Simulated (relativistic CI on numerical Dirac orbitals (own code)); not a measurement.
Electric-dipole transitions in Ds XLIV

Method of calculation: Dirac-Coulomb-Breit CI, orbitals from a KLI potential per configuration, model QED, unscaled Slater integrals (own radial code, finite nucleus).

CI space (outside the closed core [Kr] 4d10): 4f14.5s2.5p5, 4f14.5s.5p6, 4f14.5s2.5p4.5d, 4f14.5s2.5p4.5f, 4f14.5s.5p5.5d, 4f14.5s2.5p4.5g, 4f14.5s.5p5.5f, 4f14.5s2.5p3.5d.5f, 4f14.5s.5p5.5g, 4f14.5s2.5p4.6s, 4f13.5s2.5p6, 4f14.5p6.5d, 4f14.5s.5p4.5d2, 4f14.5s2.5p4.6p, 4f14.5p6.5f, 4f14.5s2.5p3.5f.6s, 4f14.5p6.6s, 4f14.5s.5p4.5d.6s, 4f14.5s2.5p4.6d, 4f14.5s.5p5.6s, 4f13.5s2.5p5.5d, 4f14.5s2.5p3.5f.5g, 4f14.5p6.5g, 4f14.5s.5p4.5d.5g, 4f14.5p5.5d2, 4f14.5p4.5d3, 4f14.5p4.5d2.5f, 4f14.5p4.5d2.5g, 4f14.5s2.5p3.5d.6s, 4f14.5s2.5p2.5d2.6s, 4f14.5s2.5p2.5d.5f.6s, 4f14.5s.5p3.5d2.6s, 4f14.5s2.5p2.5d.5g.6s, 4f14.5s.5p3.5d.5f.6s, 4f14.5s2.5p3.6s2, 4f14.5s2.5p2.5d.6s2, 4f14.5s2.5p2.5f.6s2, 4f14.5s.5p3.5d.6s2, 4f14.5s2.5p2.5g.6s2, 4f14.5s.5p3.5f.6s2. Double excitations out of closed p, d and f shells are left out; levels of such configurations are missing from the list, as are those of other unlisted configurations, and high levels can miss mixing partners. These lack a partner that the ground configuration has and come out too high: 4f14.5s2.5p4.6s, 4f13.5s2.5p6, 4f14.5s2.5p4.6p, 4f14.5s2.5p4.6d, 4f13.5s2.5p5.5d.

```tsv
λ vac (Å)	Lower	Upper	A (s⁻¹)	log gf	S velocity/length
24.833	4f14.5s2.5p5 2P°_3/2 [1]	4f14.5s2.5p4.6s 2P_3/2 [44]	7.22e+12	0.43	0.98
30.694	4f14.5s2.5p5 2P°_3/2 [1]	4f14.5s2.5p4.5d 2P_3/2 [23]	7.32e+12	0.62	0.85
30.713	4f14.5s2.5p5 2P°_3/2 [1]	4f14.5s2.5p4.5d 2S_1/2 [22]	1.04e+13	0.47	0.87
30.740	4f14.5s2.5p5 2P°_3/2 [1]	4f14.5s2.5p4.5d 2D_5/2 [20]	7.57e+12	0.81	0.88
30.746	4f14.5s2.5p4.5f 2G°_9/2 [28]	4f14.5s2.5p3.5d.5f 2G_9/2 [392]	6.06e+12	0.93	0.88
30.813	4f14.5s2.5p4.5f 2F°_5/2 [19]	4f14.5s2.5p3.5d.5f 2G_7/2 [344]	6.01e+12	0.83	0.86
30.880	4f14.5s2.5p4.5f 4F°_7/2 [24]	4f14.5s2.5p3.5d.5f 2H_9/2 [352]	7.07e+12	1.00	0.86
30.883	4f14.5s2.5p4.5f 2G°_9/2 [26]	4f14.5s2.5p3.5d.5f 2H_11/2 [356]	6.21e+12	1.03	0.85
34.435	4f14.5s2.5p4.5d 4F_9/2 [8]	4f14.5s.5p5.5d 2F°_7/2 [58]	3.31e+12	0.67	1.05
34.560	4f14.5s2.5p4.5d 2F_7/2 [5]	4f14.5s.5p5.5d 2F°_5/2 [50]	3.90e+12	0.62	1.05
35.701	4f14.5s2.5p4.5d 2F_7/2 [5]	4f14.5s.5p5.5d 4F°_7/2 [48]	2.42e+12	0.57	1.08
36.172	4f14.5s2.5p4.5d 4F_9/2 [8]	4f14.5s.5p5.5d 4F°_9/2 [52]	2.22e+12	0.64	1.10
50.111	4f14.5s2.5p4.5d 2F_7/2 [5]	4f14.5s2.5p4.5f 2G°_9/2 [26]	1.54e+12	0.76	1.13
50.208	4f14.5s2.5p4.5d 4D_5/2 [3]	4f14.5s2.5p4.5f 4F°_7/2 [24]	1.04e+12	0.50	1.09
55.605	4f14.5s2.5p4.5f 2G°_9/2 [26]	4f14.5s2.5p3.5d.5f 4G_11/2 [136]	1.43e+12	0.90	0.77
56.349	4f14.5s2.5p4.5d 4F_9/2 [8]	4f14.5s2.5p4.5f 4G°_11/2 [29]	1.23e+12	0.85	1.12
56.385	4f14.5s2.5p4.5d 2F_7/2 [7]	4f14.5s2.5p4.5f 2G°_9/2 [28]	1.03e+12	0.69	1.10
56.730	4f14.5s2.5p4.5f 4G°_11/2 [29]	4f14.5s2.5p3.5d.5f 4H_13/2 [141]	1.98e+12	1.13	0.77
57.359	4f14.5s2.5p5 2P°_3/2 [1]	4f14.5s2.5p4.5d 2D_5/2 [12]	1.96e+12	0.76	0.82
58.357	4f14.5s2.5p5 2P°_3/2 [1]	4f14.5s2.5p4.5d 2P_3/2 [11]	1.39e+12	0.45	0.74
```

Terms are leading LS components. Brackets give the number of a level in order of energy, since labels repeat. The list gives strong lines, with weight on those to low levels, among the lowest 400 of 8548 levels, so that lines to higher ones, which can be the strongest, are missing. Levels whose partners in the same complex of configurations lie outside the list can be far off, and so can their lines. Rates are taken at the computed energies, electric ones in the length gauge. A velocity-to-length ratio far from 1 marks an uncertain rate.

At this charge energies of transitions that change n are usually good to better than 1 %, and those within a shell (Δn = 0) to a few per cent.

From the table, what is the radiative lifetime of 4f14.5s2.5p4.6s 2P_3/2?

The listed rates from this level add up to about 7.22e+12 s⁻¹, 100 % of its decay; with all channels τ = 1.39e-13 s.

LS names give the leading component of a level, which can be under half, so a name can repeat, a term be missing and a line seem to break the LS rules.

Cost: the run behind this took 8.5 s of wall time on one thread of AMD EPYC 9R14 (Zen 4). The host was shared with other jobs.
